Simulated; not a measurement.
Consider the formal exchange of groups at a C–F bond: `Fc1ccccc1` + `C=COC` → `C=COCc1ccccc1` + H–F.

Isolated molecules relaxed with PBE0-D4/def2-TZVP; ΔE leaves out vibrations. CBS: MP2 limit from def2 TZ/QZ plus the TZ coupled-cluster correction, frozen cores. This one scheme is used for every species. One conformer a species, not always the lowest.

```json
{"species": "`Fc1ccccc1`", "MP2/CBS(def2) energy (Eh)": "-331.02903"}
{"species": "`C=COC`", "MP2/CBS(def2) energy (Eh)": "-192.83633"}
{"species": "`C=COCc1ccccc1`", "MP2/CBS(def2) energy (Eh)": "-423.49832"}
{"species": "H–F", "MP2/CBS(def2) energy (Eh)": "-100.38702"}
```

Task: Work out ΔE.

Result: ΔE = (-423.49832) + (-100.38702) − (-331.02903) − (-192.83633) = -0.01998 Eh = -52.5 kJ/mol. CCSD(T)/CBS gives -40.8 kJ/mol.

Largest T1 diagnostic among the species: 0.012.

From PBE to PBE0 (25 % exact exchange), in def2-TZVPP and without D4, ΔE moves by −5.1 kJ/mol. The D4 term adds −11.2 kJ/mol with B3LYP and −7.1 kJ/mol with PBE0; it sums over pairs of atoms, weighted by their polarisabilities, and B3LYP, whose exchange is more repulsive, gets the larger term. In def2-TZVPP, CCSD(T) changes the Hartree–Fock value by −23.0 kJ/mol (the triples alone add −2.6 kJ/mol) and MP2 changes it by −34.7 kJ/mol.

B3LYP here is the variant with VWN-RPA as its local correlation; programs differ in this.

Wall-clock times of runs on species here (2 to 20 atoms): PBE0-D4/def2-TZVPP single point (4 runs), 0.15 to 4.3 s each on 2 to 6 threads, plus one NVIDIA H100 GPU for one of the runs; PBE0-D4/def2-TZVP vibrational analysis (3 runs), 1.2 s to 4.7 min each on 2 to 4 threads. The processor was Intel Xeon (where recorded). Some hosts and some GPUs were shared, and the program was a development build.
